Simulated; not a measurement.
Species: As XXIX. Configuration: [He] 2s2 3d1 (not the ground configuration). Calculated with a radial shooting solver on a logarithmic mesh with Libxc functionals: Dirac Kohn-Sham, PBE, spin-unpolarised, spherical densities, finite nucleus; open shells fill j = l - 1/2 first; Fermi nuclear charge, rms radius 4.0968 fm.

Radial electron density D(r) = 4 pi r^2 rho(r):

r (bohr)  D(r) (e/bohr)
0.002865          2.487
0.003179          2.980
0.003556          3.612
0.003946          4.308
0.004378          5.122
0.004858          6.072
0.00539           7.172
0.006029          8.543
0.00669           10.01
0.007423          11.66
0.008237          13.52
0.009213          15.74
0.01022           18.01
0.01134           20.45
0.01259           23.04
0.01397           25.71
0.01562           28.61
0.01733           31.21
0.01923           33.62
0.02134           35.71
0.02368           37.33
0.02649           38.38
0.02939           38.59
0.03261           37.94
0.03618           36.40
0.04015           33.98
0.04491           30.52
0.04983           26.72
0.05529           22.65
0.06135           18.63
0.06808           15.03
0.07614           11.98
0.08449           10.15
0.09375           9.370
0.104             9.542
0.1154            10.42
0.1291            11.72
0.1433            12.82
0.159             13.46
0.1764            13.41
0.1957            12.64
0.2189            11.15
0.2429            9.444
0.2695            7.686
0.2991            6.081
0.3345            4.630
0.3712            3.537
0.4118            2.636
0.457             1.884
0.5071            1.262
0.5672           0.7438
0.6293           0.4072
0.6983           0.1964
0.7748          0.08199
0.8597          0.02913
0.9616         0.007810
1.067          0.001868
1.184         0.0003576

D(r) has 2 maxima, at r = 0.0287, 0.167 bohr, and minima at 0.0968 bohr, inside which lie 2.07 electrons.

Run time: the calculation behind this took 0.04 s on one thread (processor not recorded).
